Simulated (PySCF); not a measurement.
Isomers of C4H9FO2Si.

All values: PBE0/pcSseg-1 (PySCF) at GFN2-xTB geometries, gas phase, one conformer each.

**Question.** Rank by dipole moment, lowest first.
A. `[CH3:1][CH2:2][CH2:3][O:4][C:5](=[O:6])[SiH2:7][F:8]` with C1–C2–C3–O4 -63°, C2–C3–O4–C5 -84°, C3–O4–C5–O6 0°, O4–C5–Si7–F8 84°
B. `[OH:1][CH2:2][CH2:3][SiH2:4][O:5]/[CH:6]=[CH:7]\[F:8]` with H–O1–C2–C3 -176°, O1–C2–C3–Si4 47°, C2–C3–Si4–O5 -105°, C3–Si4–O5–C6 180°, Si4–O5–C6–C7 2°
C. `[F:1][CH2:2][SiH:3]1[O:4][CH2:5][CH2:6][CH2:7][O:8]1` with F1–C2–Si3–O4 -111°, C2–Si3–O4–C5 -147°, Si3–O4–C5–C6 47°, O4–C5–C6–C7 -60°, C5–C6–C7–O8 60°
D. `[CH3:1][O:2][CH2:3][SiH2:4][O:5]/[CH:6]=[CH:7]\[F:8]` with C1–O2–C3–Si4 67°, O2–C3–Si4–O5 162°, C3–Si4–O5–C6 179°, Si4–O5–C6–C7 1°

**Answer.** D (1.60 D), B (1.77 D), A (2.57 D), C (3.65 D).

**Question.** Rank by the highest IAO charge on any atom, lowest value first.
A. `[F:1][CH2:2][SiH:3]1[O:4][CH2:5][CH2:6][CH2:7][O:8]1` with F1–C2–Si3–O4 -111°, C2–Si3–O4–C5 -147°, Si3–O4–C5–C6 47°, O4–C5–C6–C7 -60°, C5–C6–C7–O8 60°
B. `[CH3:1][O:2][C@@H:3]1[CH2:4][C@H:5]([F:6])[SiH2:7][O:8]1` with C1–O2–C3–C4 -177°, O2–C3–C4–C5 -82°, C3–C4–C5–F6 94°, C4–C5–Si7–O8 5°, C5–Si7–O8–C3 19°
C. `[OH:1][CH2:2][CH2:3][SiH2:4][O:5]/[CH:6]=[CH:7]\[F:8]` with H–O1–C2–C3 -176°, O1–C2–C3–Si4 47°, C2–C3–Si4–O5 -105°, C3–Si4–O5–C6 180°, Si4–O5–C6–C7 2°
D. `[CH3:1][CH2:2][CH2:3][O:4][C:5](=[O:6])[SiH2:7][F:8]` with C1–C2–C3–O4 -63°, C2–C3–O4–C5 -84°, C3–O4–C5–O6 0°, O4–C5–Si7–F8 84°

**Answer.** B (+0.976 e), C (+1.006 e), D (+1.073 e), A (+1.330 e).

**Question.** Rank by HOMO energy, highest first.
A. `[F:1][CH2:2][SiH:3]1[O:4][CH2:5][CH2:6][CH2:7][O:8]1` with F1–C2–Si3–O4 -111°, C2–Si3–O4–C5 -147°, Si3–O4–C5–C6 47°, O4–C5–C6–C7 -60°, C5–C6–C7–O8 60°
B. `[CH3:1][O:2][CH2:3][SiH2:4][O:5]/[CH:6]=[CH:7]\[F:8]` with C1–O2–C3–Si4 67°, O2–C3–Si4–O5 162°, C3–Si4–O5–C6 179°, Si4–O5–C6–C7 1°
C. `[OH:1][CH2:2][CH2:3][SiH2:4][O:5]/[CH:6]=[CH:7]\[F:8]` with H–O1–C2–C3 -176°, O1–C2–C3–Si4 47°, C2–C3–Si4–O5 -105°, C3–Si4–O5–C6 180°, Si4–O5–C6–C7 2°

**Answer.** C (-6.62 eV), B (-6.92 eV), A (-7.91 eV).

All values together:

```tsv
SMILES	μ (D)	HOMO (eV)	LUMO (eV)	lowest IAO charge (e)	highest IAO charge (e)	lowest Hirshfeld charge (e)	highest Hirshfeld charge (e)
CCCOC(=O)[SiH2]F	2.57	-7.88	-1.21	-0.535 (F)	+1.073 (Si)	-0.246 (O)	+0.443 (Si)
CO[C@@H]1C[C@H](F)[SiH2]O1	1.69	-7.93	0.42	-0.661 (O)	+0.976 (Si)	-0.239 (O)	+0.399 (Si)
CC(C)OC(=O)[SiH2]F	1.57	-7.81	-0.95	-0.537 (F)	+1.068 (Si)	-0.253 (O)	+0.439 (Si)
FC[SiH]1OCCCO1	3.65	-7.91	0.94	-0.655 (O)	+1.330 (Si)	-0.237 (O)	+0.465 (Si)
OCC[SiH2]O/C=C\F	1.77	-6.62	0.83	-0.567 (O)	+1.006 (Si)	-0.212 (O)	+0.380 (Si)
COC[SiH2]O/C=C\F	1.60	-6.92	0.37	-0.573 (O)	+0.979 (Si)	-0.192 (O)	+0.382 (Si)
```

Conformers: `[CH3:1][CH2:2][CH2:3][O:4][C:5](=[O:6])[SiH2:7][F:8]` with C1–C2–C3–O4 -63°, C2–C3–O4–C5 -84°, C3–O4–C5–O6 0°, O4–C5–Si7–F8 84°; `[CH3:1][O:2][C@@H:3]1[CH2:4][C@H:5]([F:6])[SiH2:7][O:8]1` with C1–O2–C3–C4 -177°, O2–C3–C4–C5 -82°, C3–C4–C5–F6 94°, C4–C5–Si7–O8 5°, C5–Si7–O8–C3 19°; `[CH3:1][CH:2]([CH3:3])[O:4][C:5](=[O:6])[SiH2:7][F:8]` with C1–C2–O4–C5 -154°, C2–O4–C5–O6 1°, O4–C5–Si7–F8 46°; `[F:1][CH2:2][SiH:3]1[O:4][CH2:5][CH2:6][CH2:7][O:8]1` with F1–C2–Si3–O4 -111°, C2–Si3–O4–C5 -147°, Si3–O4–C5–C6 47°, O4–C5–C6–C7 -60°, C5–C6–C7–O8 60°; `[OH:1][CH2:2][CH2:3][SiH2:4][O:5]/[CH:6]=[CH:7]\[F:8]` with H–O1–C2–C3 -176°, O1–C2–C3–Si4 47°, C2–C3–Si4–O5 -105°, C3–Si4–O5–C6 180°, Si4–O5–C6–C7 2°; `[CH3:1][O:2][CH2:3][SiH2:4][O:5]/[CH:6]=[CH:7]\[F:8]` with C1–O2–C3–Si4 67°, O2–C3–Si4–O5 162°, C3–Si4–O5–C6 179°, Si4–O5–C6–C7 1°.

Time and hardware: 6 timed runs behind this (PBE0/pcSseg-1 NMR shielding; inputs of 17 atoms) took 31 s to 1.9 min of wall time each (median 49 s), on one thread of various Arm Neoverse and Intel Xeon processors (where recorded). Some hosts were shared, so the times are rough.
